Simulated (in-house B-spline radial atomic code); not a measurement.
Ionisation energies along the 102-electron series, configuration [Rn] 5f14 7s2, as differences of self-consistent energies. NIST's values go from ground level to ground level; the uncertainty of those that are theory runs from under 0.1 % in few-electron ions to several per cent in heavy many-electron ones. Computed with a radial B-spline atomic code at the basis-set limit: non-relativistic Hartree-Fock, average of the configuration, point nuclei.

This level leaves out relativity, spin-orbit splitting included, which matters for heavy ions.

```
 ion  configuration after  ionisation energy (eV)  IE/(q+1)² (eV)  -ε less Coulomb ΔSCF (eV)  tabulated value (eV)    tabulated kind  computed minus tabulated (eV)
  No        [Rn] 5f14 7s1                   4.475          4.4749                    0.16415               6.62621          measured                         -2.151
 Lr+        [Rn] 5f14 7s1                  10.963          2.7408                    0.12762                 14.54  tabulated theory                         -3.577
Rf2+        [Rn] 5f14 7s1                  18.769          2.0855                    0.11343                 23.84  tabulated theory                         -5.071
```

Run times: 6 timed runs behind this took 0.11 to 0.18 s of wall time each (median 0.12 s), on one thread (processor not recorded).
